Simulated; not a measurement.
An input meant for `C[Si]1(C)C=CC=C1C1=CC=C[Si]1(C)C` (charge 0, singlet; atoms displaced at random, 0.03 Å in each coordinate).

```yaml
crystal:
  periodic: [false, false, false]
  atoms:
    - {symbol: C, position_ang: [2.910397, 1.560108, -0.967549]}
    - {symbol: Si, position_ang: [2.421098, -0.149775, -0.281917]}
    - {symbol: C, position_ang: [2.722647, -1.494765, -1.616095]}
    - {symbol: C, position_ang: [3.106855, -0.524873, 1.385763]}
    - {symbol: C, position_ang: [2.011011, -0.689670, 2.250046]}
    - {symbol: C, position_ang: [0.739134, -0.453415, 1.669546]}
    - {symbol: C, position_ang: [0.595433, -0.119475, 0.364266]}
    - {symbol: C, position_ang: [-0.589553, 0.123691, -0.312491]}
    - {symbol: C, position_ang: [-0.742505, 0.428139, -1.695334]}
    - {symbol: C, position_ang: [-2.062202, 0.662673, -2.277632]}
    - {symbol: C, position_ang: [-3.076163, 0.601565, -1.382650]}
    - {symbol: Si, position_ang: [-2.450576, 0.187603, 0.330895]}
    - {symbol: C, position_ang: [-2.977814, -1.589350, 0.989064]}
    - {symbol: C, position_ang: [-2.692685, 1.482120, 1.654571]}
    - {symbol: H, position_ang: [4.038431, 1.571852, -1.167050]}
    - {symbol: H, position_ang: [2.777441, 2.286957, -0.198002]}
    - {symbol: H, position_ang: [2.359914, 1.827047, -1.874292]}
    - {symbol: H, position_ang: [3.760827, -1.556245, -1.907134]}
    - {symbol: H, position_ang: [2.101831, -1.290729, -2.512534]}
    - {symbol: H, position_ang: [2.359827, -2.450357, -1.229321]}
    - {symbol: H, position_ang: [4.162761, -0.733906, 1.690299]}
    - {symbol: H, position_ang: [2.200467, -0.903267, 3.311143]}
    - {symbol: H, position_ang: [-0.164455, -0.472065, 2.355878]}
    - {symbol: H, position_ang: [0.166430, 0.556525, -2.361479]}
    - {symbol: H, position_ang: [-2.186796, 0.886428, -3.256848]}
    - {symbol: H, position_ang: [-4.108268, 0.722640, -1.711034]}
    - {symbol: H, position_ang: [-2.809922, -2.368417, 0.164199]}
    - {symbol: H, position_ang: [-3.995639, -1.492767, 1.198141]}
    - {symbol: H, position_ang: [-2.368099, -1.815680, 1.831594]}
    - {symbol: H, position_ang: [-2.333782, 2.471457, 1.213167]}
    - {symbol: H, position_ang: [-3.753465, 1.594055, 1.927007]}
    - {symbol: H, position_ang: [-2.123226, 1.252576, 2.527100]}
basis:
  gaussian: {orbitals: def2-SVPD, nuclear_model: gaussian}
total_charge: 4
hamiltonian: {xc: {name: HF}}
scf: {lower_state_search: off}
output: {forces: true}
```

```sh
$ dft run in.yaml --threads 4 --pin off --events-out ev --progress --plain --max-ram 6963MiB
```

It prints (some lines left out):

```
Functional definition: HF
4307 factors; integrals over basis functions are off by at most 1.2e-3 eV
mean field evaluation 1: about -28288.9532 eV, gradient 6.6e1 eV
mean field evaluation 2: about -28289.6644 eV, gradient 6.6e1 eV
mean field evaluation 4: about -28301.9376 eV, gradient 1.8e1 eV
mean field evaluation 8: about -28303.1588 eV, gradient 1.7e0 eV
mean field evaluation 16: about -28303.7654 eV, gradient 5.5e0 eV
mean field -28304.57527372 eV, -1040.1739557789 hartree, gradient 1.2e-6 eV, S^2 0.000000; 0 other end points of the search recorded, 0 dependent functions left out
reference -28304.57527372 eV, -1040.1739557789 hartree; 57, 57 occupied and 375, 375 virtual orbitals, 4307 factors
Total energy: -28304.57527372 eV, -1040.1739557789 hartree
Atom 0 at     2.910397     1.560108    -0.967549 Å, force     1.767430    -0.823371     0.607744 eV/Å
Atom 1 at     2.421098    -0.149775    -0.281917 Å, force     1.729735     1.586136    -5.900193 eV/Å
Atom 2 at     2.722647    -1.494765    -1.616095 Å, force    -1.499601    -0.247951     1.048417 eV/Å
Atom 3 at     3.106855    -0.524873     1.385763 Å, force     3.863056    -0.592750    -1.852738 eV/Å
Atom 4 at     2.011011    -0.689670     2.250046 Å, force    -3.128483     0.062779     2.961947 eV/Å
Atom 5 at     0.739134    -0.453415     1.669546 Å, force    -2.814201    -0.744818     5.074440 eV/Å
Atom 6 at     0.595433    -0.119475     0.364266 Å, force     5.865053    -0.861528    -0.101825 eV/Å
Atom 7 at    -0.589553     0.123691    -0.312491 Å, force    -6.497466     1.234172    -1.620418 eV/Å
Atom 8 at    -0.742505     0.428139    -1.695334 Å, force     0.294868     0.914168    -3.947440 eV/Å
Atom 9 at    -2.062202     0.662673    -2.277632 Å, force     7.735240    -0.829674     1.054599 eV/Å
Atom 10 at    -3.076163     0.601565    -1.382650 Å, force    -4.325246    -0.439054     2.752432 eV/Å
Atom 11 at    -2.450576     0.187603     0.330895 Å, force    -1.181335    -1.880413     4.567099 eV/Å
Atom 12 at    -2.977814    -1.589350     0.989064 Å, force     2.436280     0.267795    -4.101052 eV/Å
Atom 13 at    -2.692685     1.482120     1.654571 Å, force     0.073651     1.956912    -2.337194 eV/Å
Atom 14 at     4.038431     1.571852    -1.167050 Å, force    -1.600063    -0.183472    -0.062691 eV/Å
Atom 15 at     2.777441     2.286957    -0.198002 Å, force    -0.313345     1.051915     0.415753 eV/Å
Atom 16 at     2.359914     1.827047    -1.874292 Å, force     0.137885    -0.121116     0.057927 eV/Å
Atom 17 at     3.760827    -1.556245    -1.907134 Å, force     0.430387    -0.004948    -0.047253 eV/Å
Atom 18 at     2.101831    -1.290729    -2.512534 Å, force     0.412232     0.281313     0.397946 eV/Å
Atom 19 at     2.359827    -2.450357    -1.229321 Å, force     0.401096    -0.292313    -0.208819 eV/Å
Atom 20 at     4.162761    -0.733906     1.690299 Å, force    -0.739171     0.303356    -0.033383 eV/Å
Atom 21 at     2.200467    -0.903267     3.311143 Å, force    -0.660514    -0.067818    -0.084222 eV/Å
Atom 22 at    -0.164455    -0.472065     2.355878 Å, force     1.416741    -0.307212    -0.726337 eV/Å
Atom 23 at     0.166430     0.556525    -2.361479 Å, force    -1.405047    -0.340618     0.686460 eV/Å
Atom 24 at    -2.186796     0.886428    -3.256848 Å, force    -0.181989     0.725833    -3.523523 eV/Å
Atom 25 at    -4.108268     0.722640    -1.711034 Å, force    -0.198364     0.134347     0.048727 eV/Å
Atom 26 at    -2.809922    -2.368417     0.164199 Å, force    -0.435550     0.891401     1.434097 eV/Å
Atom 27 at    -3.995639    -1.492767     1.198141 Å, force    -1.919721    -0.081870     0.723955 eV/Å
Atom 28 at    -2.368099    -1.815680     1.831594 Å, force     0.210127    -0.318250     0.966180 eV/Å
Atom 29 at    -2.333782     2.471457     1.213167 Å, force    -0.552688    -0.964302     1.010239 eV/Å
Atom 30 at    -3.753465     1.594055     1.927007 Å, force     0.254227    -0.122295    -0.074805 eV/Å
Atom 31 at    -2.123226     1.252576     2.527100 Å, force     0.424778    -0.186353     0.813933 eV/Å
Dipole moment:     0.297117    -0.064122     0.178767 e Å
Checks for a lower state left out: stability, starts, cluster_reference, orbital_swaps, neighbouring_geometries, increment
```

What is wrong with this run?

The charge is far from what the species holds (4 typed, 0 meant). The calculation finished and met its thresholds. The result belongs to that input, not to the species as meant.

Cost: the run behind this (32 atoms in its input) took 53 s of wall time on 4 threads of Arm Neoverse V1. The host was shared with other jobs. The program was a development build.
